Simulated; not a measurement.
Sr3+, 35 electrons, occupied as [Ar] 3d10 4s2 4p4 5s1 (not the ground configuration). Calculated with a radial shooting solver on a logarithmic mesh with Libxc functionals: scalar-relativistic Kohn-Sham, SOGGA, spin-polarised, spherical densities, point nucleus; open shells are filled with parallel spins first (spin-orbit coupling, left out, can overturn this in heavy ions).

X-ray form factor f0, the Fourier transform of the density (f0(0) = 35):

| sin(theta)/lambda (1/angstrom) | f0 (electrons) |
|---|---|
| 0.05 | 34.482 |
| 0.1 | 33.124 |
| 0.15 | 31.333 |
| 0.2 | 29.436 |
| 0.25 | 27.582 |
| 0.3 | 25.819 |
| 0.4 | 22.645 |
| 0.5 | 19.970 |
| 0.6 | 17.686 |
| 0.8 | 13.827 |
| 1 | 10.789 |
| 1.25 | 8.235 |
| 1.5 | 6.770 |
| 2 | 5.311 |

The calculation behind this took 3.9 s of wall time on one thread (processor not recorded).
